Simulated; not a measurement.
`[F][Zn][GaH2]` + `[GaH3]` → `[GaH2][GaH2]` + `[F][ZnH]`  (formal exchange of groups at a Ga–Zn bond)

Gas-phase electronic energies from the program, PBE0-D4/def2-TZVP geometries. CCSD(T)/CBS adds triple-zeta CCSD(T) − MP2 to the extrapolated MP2 energy (def2 sets, frozen cores). DFT in def2-TZVPP. B3LYP here is the variant with VWN-RPA as its local correlation; programs differ in this. HSE06 is defined as in plane-wave codes. For Ga outer-core shells are correlated without core-valence functions, which leaves a few kJ/mol of doubt a bond. Scalar relativity is left out up to krypton.

`[F][Zn][GaH2]`:

```xyz
5

F    -3.170    0.010   -0.302
Zn   -1.409    0.004   -0.135
Ga    0.989   -0.003    0.094
H     1.764    1.292    0.535
H     1.826   -1.303   -0.193
```

`[GaH3]`:

```xyz
4

Ga    0.000    0.001    0.000
H     1.429    0.473   -0.441
H    -0.232   -0.544    1.453
H    -1.197    0.070   -1.011
```

`[GaH2][GaH2]`:

Z-matrix (Å, degrees):
```
Ga
Ga 1 2.459
H 1 1.578 2 122.1
H 1 1.578 2 122.1 3 -179.9
H 2 1.578 1 122.2 3 -90.1
H 2 1.578 1 122.0 3 89.9
```

`[F][ZnH]`:

Z-matrix (Å, degrees):
```
Zn
F 1 1.750
H 1 1.507 2 180.0
```

```csv
level,ΔE (kJ/mol),difference from CCSD(T)/CBS
BLYP-D4,11.7,-1.4
r2SCAN-D4,10.1,-3.0
PBE0-D4,11.3,-1.8
r2SCANh-D4,10.7,-2.4
HSE06-D4,11.1,-2.0
CAM-B3LYP-D4,13.9,0.8
PBE-QIDH,11.8,-1.3
PBE,10.9,-2.2
revPBE,12.1,-1.0
r2SCAN,10.4,-2.7
B3LYP,15.5,2.4
CCSD/def2-SVP,22.2,9.1
MP2/def2-TZVPP,9.9,-3.2
SCS-MP2/def2-TZVPP,11.3,-1.8
CCSD(T)/def2-TZVPP,8.1,-5.0
HF/CBS(def2),22.6,9.5
CCSD(T)/CBS,13.1,0
```

Largest T1 diagnostic among the species: 0.018.

Leaving LDA and LC-ωPBE aside and taking each functional with its dispersion term where it has one, the values, not all of them listed here, spread over 5.3 kJ/mol, from PBE-D4 to BHLYP-D4. LDA lies −4.5 kJ/mol from PBE without D4. At CCSD(T), def2-SVP lies +8.8 kJ/mol from the extrapolated value and def2-TZVPP −5.0 kJ/mol. From BLYP to BHLYP (50 % exact exchange), in def2-TZVPP and without D4, ΔE moves by +3.3 kJ/mol.

Wall-clock times of runs on species here (3 to 6 atoms): HSE06-D4/def2-TZVPP single point, 1 s; PBE0-D4/def2-TZVPP single point (4 runs), 0.75 to 2.7 s each; CCSD(T)/def2-SVP single point (2 runs), 0.65 to 2.8 s each; B3LYP-D4/def2-TZVPP single point (4 runs), 1.1 to 4.3 s each; r2SCANh-D4/def2-TZVPP single point (4 runs), 1.5 to 4.6 s each; PBE0-D4/def2-TZVP vibrational analysis (4 runs), 9.5 to 67 s each. They ran on 2 threads of AMD EPYC 7R13 or Arm Neoverse V2 (where recorded). Some hosts were shared, so the times are rough. The program was a development build.
